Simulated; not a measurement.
System: C5H5O2, charge 1, multiplicity 1. It need not be the lowest isomer of its formula. 
Coordinates optimised at B3LYP-D3(BJ)/def2-TZVP:
```xyz
12

C     -1.9473     0.2632     0.2470
C     -1.6262    -1.0869     0.2752
O     -0.3286    -1.2858     0.1118
C      0.2521    -0.0375    -0.0318
C     -0.7510     0.9391     0.0511
C      1.6095    -0.0052    -0.2154
O      2.2268     1.1296    -0.3579
H     -2.9330     0.6827     0.3569
H     -2.2343    -1.9692     0.4032
H     -0.5967     2.0035    -0.0257
H      2.1713    -0.9353    -0.2416
H      3.1845     1.0320    -0.4810
```
Charge +1, spin multiplicity 1.

Total electronic energies in hartree. Valence correlation only, unless marked. Spin-orbit coupling is left out. No relativistic terms. CBS(X,Y): correlation extrapolated as X^-3; Hartree-Fock from the larger set.

The Hartree-Fock reference is unstable (checked in the largest basis), which strains HF and MP2. 

| level | program | energy (Eh) |
|---|---|---|
| HF/cc-pVDZ | unnamed code | -341.72561 |
| RI-HF/cc-pVTZ | unnamed code | -341.82141 |
| BLYP/def2-TZVPD | unnamed code | -343.73496 |
| PBE0/STO-3G | unnamed code | -338.96208 |
| PBE0/6-31G* | unnamed code | -343.30178 |
| PBE0/def2-SVP | unnamed code | -343.05262 |
| PBE0-D3(BJ)/def2-TZVP | unnamed code + dftd3 | -343.44279 |
| PBE0-D3(BJ)/def2-TZVPD | unnamed code + dftd3 | -343.44402 |
| PBE0/def2-QZVPP | unnamed code | -343.45491 |
| BHLYP-D3(BJ)/def2-TZVPD | unnamed code + dftd3 | -343.64032 |
| BHLYP/def2-TZVPD | unnamed code | -343.62764 |
| r2SCAN0-D4/def2-TZVPD | unnamed code + dftd4 | -343.59312 |
| HSE06-D3(BJ)/def2-TZVPD | unnamed code + dftd3 | -343.42527 |
| HSE06/def2-TZVPD | unnamed code | -343.41916 |
| CAM-B3LYP-D4/def2-TZVPD | unnamed code + dftd4 | -343.67287 |
| LC-wPBE/def2-TZVPD | unnamed code | -343.58408 |
| B2GP-PLYP-D3(BJ)/def2-TZVPD | unnamed code + dftd3 | -343.49278 |
| SCS-MP2/STO-3G | unnamed code | -337.77909 |
| SCS-MP2/6-31G* | unnamed code | -342.63120 |
| SCS-MP2/cc-pVQZ | unnamed code | -343.13646 |
| CCSD(T)/6-31G | unnamed code | -342.25949 |
| CCSD(T)/cc-pVDZ | unnamed code | -342.79746 |
| CCSD(T)/CBS(cc-pVTZ,cc-pVQZ) | unnamed code | -343.2847 |

Totals of different functionals don't rank their quality; only differences between species are comparable.
